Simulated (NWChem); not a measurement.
```json
[
 {"": "A", "SMILES": "C(Cl)(C)(F)Cl", "formula": "C2H3Cl2F", "geometry optimised at": "PBE0/def2-SVP"},
 {"": "B", "SMILES": "FC(F)Cl", "formula": "CHClF2", "geometry optimised at": "PBE0/def2-SVP"},
 {"": "C", "SMILES": "FC(F)(F)Cl", "formula": "CClF3", "geometry optimised at": "PBE0/def2-SVP"},
 {"": "D", "SMILES": "FC(F)(F)C(F)(F)F", "formula": "C2F6", "geometry optimised at": "PBE0/def2-SVP"}
]
```

Rank by dipole moment, lowest first, as NWChem gives it at B3LYP/aug-cc-pVTZ. Flexible species stand in one conformer each, which need not be the lowest.

D (0.00 D), C (0.33 D), B (1.41 D), A (2.01 D)
